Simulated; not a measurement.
Cost and error against full CI for silicon monosulfide (multiplicity 1, 26 basis functions): one start relaxed (with any descent from a saddle) and its vibrations computed at each level with the program in 6-31G; correlated levels with the program's default frozen cores. Costs are ratios of processor time on one shared machine, given to one figure, and levels within a factor of 2 count as equal; they include the program's searches for a lower electronic state, finite-difference vibrations and, for the cheapest levels, a share of start-up time; FCI started from a pre-relaxed geometry, so its cost is a lower bound. The cheapest run took about 9 core-seconds; the ratios of the correlated levels grow steeply with the size of the molecule.

End geometry at FCI (restricted):

```xyz
2

Si     1.0348    -0.0072     0.0045
S     -1.0348     0.0072    -0.0045
```
Charge 0, spin multiplicity 1.

| level | relative cost | geometry steps | largest bond-length error (Å) | mean absolute wavenumber error, modes matched by rank (cm⁻¹) |
|---|---|---|---|---|
| HF | 1 | 5 | 0.066 | 108 |
| MP2 | 1 | 4 | 0.007 | 20 |
| PBE | 1 | 4 | 0.021 | 30 |
| FCI | 80 | 3 | zero by definition | zero by definition |

FCI costs about 80 times the cheapest level here. Below it, the mean wavenumber error runs from 20 cm⁻¹ (MP2) to 108 cm⁻¹ (HF).

Full CI is exact within this basis and frozen core, and small bases are far from the limit.

FCI: Full CI is exact only within this basis and frozen core, and gives the lowest state of the symmetry of its starting determinant.
